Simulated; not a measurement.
Ideal-gas functions of `C[Se][AlH2]` at 298.15 K and 1 bar, from a frequency run at PBE0-D4/def2-TZVP.

Molar mass 122.99 g/mol, point group Cs (symmetry number 1), electronic degeneracy 1, moments of inertia 51.421, 141.204, 189.422 u Å². Harmonic wavenumbers (cm⁻¹, unscaled): 80, 154, 240, 397, 466, 564, 605, 752, 923, 927, 1309, 1464, 1470, 1922, 1949, 3079, 3181, 3183.

Use S(trans) = R[1.5 ln M + 2.5 ln T − 1.1517]; rotational temperatures θ = 24.2544 K / I; S(rot) = R[ln(√π/σ · √(T³/θAθBθC)) + 1.5]; for each mode x = 1.438777 ν̃/T, S = R[x/(eˣ − 1) − ln(1 − e⁻ˣ)] and H = RT x/(eˣ − 1); 1 cm⁻¹ = 0.0119627 kJ/mol; R = 8.31446 J/(mol·K).

Task: By hand: the entropy, in J/(mol·K).

Result: Translation 168.9. Rotation: θ = 0.4717, 0.1718, 0.128 K, giving 107.3. Vibration, mode by mode: 16.28, 10.97, 7.54, 4.07, 3.13, 2.16, 1.85, 1.05, 0.53, 0.52, 0.11, 0.06, 0.06, 0.01, 0.01, 0.00, 0.00, 0.00, in all 48.3. Electronic 0.0. Sum 324.5 J/(mol·K).

Task: By hand: H − E and G − E in kJ/mol, counted from the electronic energy.

Result: Zero-point energy ½ × 22665 × 0.0119627 = 135.6; thermal vibration 7.9; translation, rotation and pV give 4 RT = 9.9. H − E = 153.4 kJ/mol, and G − E = 153.4 − 298.15 × 324.5/1000 = 56.7 kJ/mol.

Vibration gives 15 % of the entropy, 16.3 J/(mol·K) of it from the mode under 150 cm⁻¹: soft modes count most, and the harmonic formula is weakest for them.

Wall-clock times of runs on this molecule (8 atoms): PBE0-D4/def2-TZVP relaxation, 15 s; PBE0-D4/def2-TZVP vibrational analysis, 98 s. They ran on 2 threads (processor not recorded). The program was a development build.
